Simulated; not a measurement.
The same ligand exchange along the group B, Al, Ga.

Program: an electronic-structure code. Geometries: PBE0-D4/def2-TZVP. ΔE: electronic, gas phase. CCSD(T)/CBS is the MP2 limit (def2-TZVPP, def2-QZVPP) plus CCSD(T) − MP2 in def2-TZVPP, frozen cores. DFT in def2-TZVPP. For Br, Ga outer-core shells are correlated without core-valence functions, which leaves a few kJ/mol of doubt a bond. Scalar relativity is left out up to krypton. One conformer a species, not always the lowest.

```csv
reaction,CCSD(T)/CBS(def2) (kJ/mol)
`OB(Br)O[SiH3]` + `NC[SiH2]S` → `NC[SiH2]S[SiH3]` + `OB(O)Br`,?
`[OH][Al]([Br])[O][SiH3]` + `NC[SiH2]S` → `NC[SiH2]S[SiH3]` + `[OH][Al]([OH])[Br]`,44
`[OH][Ga]([Br])[O][SiH3]` + `NC[SiH2]S` → `NC[SiH2]S[SiH3]` + `[OH][Ga]([OH])[Br]`,36
```

(1) Fill in the missing values. (Best estimate.)

Largest T1 diagnostic: 0.012, for `[OH][Ga]([OH])[Br]`.

## Answers

(1) Computed: `OB(Br)O[SiH3]` + `NC[SiH2]S` → `NC[SiH2]S[SiH3]` + `OB(O)Br`: +28.6 kJ/mol.

Wall times of runs on species here: PBE0-D4/def2-TZVP vibrational analysis (6 runs), 27 s to 1.7 min each. They ran on 2 to 4 threads of AMD EPYC 7R13 or AMD EPYC 9R45 (where recorded), plus one NVIDIA H100 GPU for 2 of the runs. Some shared hosts and GPUs; development build.
